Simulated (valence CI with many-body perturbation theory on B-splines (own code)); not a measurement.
**Valence orbitals of Th LXXVI**

Method: configuration interaction combined with many-body perturbation theory (CI+MBPT): five valence electrons over a frozen Dirac-Fock core [Ne], radial functions for each j: 9 s, 9 p, 8 d, 6 f, 3 g, 1 h, with the one-electron correlation potential Σ1 (screened to all orders), the two-electron term Σ2, the three-electron term Σ3, Breit, model QED; selected single and double excitations, second order for the rest (own B-spline code, finite nucleus).

No measured spectrum was set against this ion. As an estimate, large intervals hold to a few tenths of a per cent, small ones and those within an open d or f shell to about a per cent. Among the levels kept, up to 620 cm⁻¹ of a level comes from second order outside the variational space, and about a tenth of that is noise between levels of different J, which matters for small intervals.

These are the spectroscopic orbitals of the CI (the correlating ones are not listed), shaped by the core and the other valence electrons. h is the expectation value of the core's Dirac-Fock operator, without the valence repulsion; Σ1 is computed up to l = 3 at one energy for each symmetry, that of its lowest orbital but kept below the first core excitation, so for empty shells it is not the orbital's own correlation shift; Breit and QED include the response of the core.

```tsv
Orbital	h (hartree)	Σ1 (cm⁻¹)	Breit (cm⁻¹)	QED (cm⁻¹)	⟨r⟩ (bohr)
3s1/2	-423.92	-8252	98801	87105	0.1424
4s1/2	-229.04	-2768	37655	34572	0.2665
5s1/2	-142.87	-1268	17762	16835	0.4309
6s1/2	-97.477	-692	9880	9444	0.6344
3p1/2	-415.77	-10995	166410	12239	0.1328
4p1/2	-225.67	-3643	63674	4853	0.2587
5p1/2	-141.19	-1678	30101	2385	0.4244
6p1/2	-96.523	-917	16800	1345	0.6293
3p3/2	-379.94	-8229	79601	16334	0.1472
4p3/2	-211.01	-2926	31378	6641	0.2781
5p3/2	-133.84	-1389	17665	3317	0.4488
6p3/2	-92.335	-773	10003	1891	0.6586
3d3/2	-371.02	-10786	71511	-1458	0.1250
4d3/2	-207.58	-3110	26293	-317	0.2580
5d3/2	-132.16	-1398	12566	-106	0.4304
3d5/2	-363.21	-8674	33931	2389	0.1293
4d5/2	-204.22	-2480	12174	1224	0.2633
5d5/2	-130.43	-1118	6047	666	0.4369
4f5/2	-202.45	-2488	2628	-473	0.2284
5f5/2	-129.54	-1218	1803	-242	0.4033
4f7/2	-200.99	-2265	883	296	0.2311
5f7/2	-128.79	-1099	598	151	0.4064
5g7/2	-128.59		59.3	-125	0.3569
5g9/2	-128.16		15.2	96.5	0.3588
```

Among the shells of the start configuration 3s2 3p3, Σ1 is largest in size for 3p1/2, where it is 0.012 % of h.

Lowest root of each symmetry, sizes in configuration state functions:

```json
{"J": "1/2", "Parity": "even", "Roots": "6", "Reference": "44", "Variational": "39994", "Second order": "139237", "Change by selected CI (cm⁻¹)": "-23836", "Change by second order (cm⁻¹)": "-20"}
{"J": "3/2", "Parity": "even", "Roots": "8", "Reference": "71", "Variational": "39994", "Second order": "328627", "Change by selected CI (cm⁻¹)": "-30365", "Change by second order (cm⁻¹)": "-73"}
{"J": "5/2", "Parity": "even", "Roots": "8", "Reference": "74", "Variational": "39988", "Second order": "357162", "Change by selected CI (cm⁻¹)": "-30811", "Change by second order (cm⁻¹)": "-148"}
{"J": "7/2", "Parity": "even", "Roots": "4", "Reference": "54", "Variational": "39990", "Second order": "300656", "Change by selected CI (cm⁻¹)": "-28946", "Change by second order (cm⁻¹)": "-213"}
{"J": "9/2", "Parity": "even", "Roots": "2", "Reference": "34", "Variational": "39993", "Second order": "258144", "Change by selected CI (cm⁻¹)": "-28928", "Change by second order (cm⁻¹)": "-53"}
{"J": "1/2", "Parity": "odd", "Roots": "7", "Reference": "67", "Variational": "39999", "Second order": "227661", "Change by selected CI (cm⁻¹)": "-23484", "Change by second order (cm⁻¹)": "-31"}
{"J": "3/2", "Parity": "odd", "Roots": "10", "Reference": "110", "Variational": "39997", "Second order": "459822", "Change by selected CI (cm⁻¹)": "-24145", "Change by second order (cm⁻¹)": "-92"}
{"J": "5/2", "Parity": "odd", "Roots": "9", "Reference": "114", "Variational": "39999", "Second order": "569549", "Change by selected CI (cm⁻¹)": "-22398", "Change by second order (cm⁻¹)": "-391"}
{"J": "7/2", "Parity": "odd", "Roots": "6", "Reference": "93", "Variational": "39997", "Second order": "476160", "Change by selected CI (cm⁻¹)": "-26112", "Change by second order (cm⁻¹)": "-432"}
{"J": "9/2", "Parity": "odd", "Roots": "3", "Reference": "57", "Variational": "39989", "Second order": "414324", "Change by selected CI (cm⁻¹)": "-24661", "Change by second order (cm⁻¹)": "-119"}
```

Time and hardware: the run behind this took 3 min on one thread of Arm Neoverse V1. The host was shared with other jobs.
